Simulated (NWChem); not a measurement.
Species: BNH5Cl; SMILES of its parts BCl.N

```xyz
8

B     -0.8110    -0.4023     0.0000
H     -1.4403    -0.5873     1.0350
H     -1.4401    -0.5875    -1.0351
Cl     0.1223     1.2117     0.0000
N      0.3775    -1.5256     0.0004
H      0.9806    -1.4090    -0.8287
H      0.0030    -2.4866     0.0014
H      0.9813    -1.4074     0.8287
```
Atoms are numbered in this order, from 1.

All runs: NWChem. Pople sets run with spherical d functions. The geometry was optimised at PBE-D3(BJ)/def2-SVP. Core excitations by TDA in a window of 1s orbitals, non-relativistic and unshifted: absolute energies depend strongly on the exact-exchange share.

```json
[
 {"level": "Cl K edge, BHandHLYP/6-311G**", "first 1s excitation (eV)": "2794.3", "dipole oscillator strength of the first": "0.0007"},
 {"level": "Cl K edge, B3LYP/def2-TZVP", "first 1s excitation (eV)": "2759.5", "dipole oscillator strength of the first": "0.0004"},
 {"level": "N K edge, BHandHLYP/6-311G**", "first 1s excitation (eV)": "___", "dipole oscillator strength of the first": "___"}
]
```

Q: Fill in the missing entries.

A: 
- N K edge, BHandHLYP/6-311G**, first 1s excitation (eV): 401.1
- N K edge, BHandHLYP/6-311G**, dipole oscillator strength of the first: 0.0150
